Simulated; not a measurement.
Species: the rhenium ion Re12+. Configuration: [Kr] 4d10 4f13 5s2 5p1.5 6s0.5 (fractional occupations, a model configuration).

All-electron calculation, non-relativistic Kohn-Sham, SOGGA, spin-polarised, spherical densities, point nucleus; open shells are filled with parallel spins first (spin-orbit coupling, left out, can overturn this in heavy ions); relativity is left out, which matters for an element this heavy. Program: a radial shooting solver on a logarithmic mesh with Libxc functionals.

Energy parts (eV):
total: -428201.32
kinetic: 428103.51
electron-nucleus: -1005243.38
Hartree: 157115.47
exchange-correlation: -8176.92

Orbitals (lengths in bohr, moments of r in powers of bohr; <r^-3> diverges for s and p1/2):
orbital  occ.  eigenvalue (eV)  <r^-3>
1s up       1        -65778.60       -
1s down     1        -65778.36       -
2s up       1        -11042.39       -
2s down     1        -11042.21       -
2p up       3        -10602.14   14800
2p down     3        -10601.92   14800
3s up       1        -2712.892       -
3s down     1        -2711.892       -
3p up       3        -2507.889    3177
3p down     3        -2506.939    3178
3d up       5        -2125.298   561.5
3d down     5        -2124.569   561.8
4s up       1        -730.1267       -
4s down     1        -728.6504       -
4p up       3        -643.6725   737.5
4p down     3        -642.1707   737.3
4d up       5        -485.6151   114.1
4d down     5        -484.0516   114.2
4f up       7        -276.8164   23.66
4f down     6        -275.0319   23.75
5s up       1        -270.2682       -
5s down     1        -266.8493       -
5p up     1.5        -240.0633   161.9
5p down     0        -236.6041   162.5
5d up       0        -188.4442   22.19
5d down     0        -185.0212   22.12
6s up     0.5        -141.2500       -
6s down     0        -138.6030       -
6p up       0        -128.6149   60.58
6p down     0        -125.9190   61.26

The highest occupied level is 6s up at -141.25 eV. The configuration is held as typed, so some empty levels lie below it. Summed over all electrons, <r^2> = 16.29 bohr^2, which gives a Langevin (diamagnetic) susceptibility term of -12.9 x 10^-6 cm^3/mol. The density falls to 0.001 e/bohr^3 at r = 2.72 bohr. Virial ratio -V/T = 2.00023. Spin moment in Bohr magnetons: 3. The electron density at the nucleus is 3.021e+05 e/bohr^3. The spin density at the nucleus is 31.36 e/bohr^3 (1s -0.40, 2s -0.09, 3s -1.09, 4s 0.39, 5s -1.05, 6s 33.59).

Timing: the run behind this took 0.22 s on one thread (processor not recorded).
